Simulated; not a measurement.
Coupled-cluster diagnostics for NiBr2(CNMe)2 (C₄H₆Br₂N₂Ni).

Geometry of the triplet (PBE-D4/def2-SVP):

```xyz
15

Ni    0.677    1.116    0.984
Br   -0.338    3.217    0.873
Br    2.479    0.310    2.234
C     1.160    0.755   -0.779
N     1.526    0.588   -1.888
C     1.997    0.424   -3.205
H     3.065    0.718   -3.268
H     1.413    1.056   -3.905
H     1.904   -0.635   -3.519
C    -0.722   -0.035    1.415
N    -1.610   -0.728    1.766
C    -2.671   -1.532    2.227
H    -2.746   -1.466    3.332
H    -2.501   -2.592    1.948
H    -3.631   -1.196    1.785
```

Correlated methods freeze 29 core orbitals; core or outer-core shells of Ni, Br are correlated, in sets that lack core-valence functions. At PBE0-D4/def2-TZVP a singlet of charge 0 lies 0.33 eV below the triplet, each at its own geometry.

(1) Estimate the CCSD(T) correlation energy, the shares of MP2 and (T), T1 and the reference's ⟨S²⟩ for: charge 0, triplet, own geometry in def2-SVP; and the rough time on 2 threads of AMD EPYC 7R13 on a shared host and a share (18 GiB) of an NVIDIA H100 80GB HBM3.

Answers

(1) 
```csv
state,basis,correlation (eV),MP2 share (%),(T) share (%),T1,⟨S²⟩ (pure),wall time
"charge 0, triplet, own geometry",def2-SVP,-47.808,94.1,3.4,0.024,2.01 (2.00),22 s
```
Customary marks for T1 are 0.02 (closed shells), 0.045 (open shells) and about 0.05 (3d metals). T1 exceeds 0.02 in 1 of 1 rows and 0.045 in 0; the higher it lies, the less the single-reference result can be trusted.
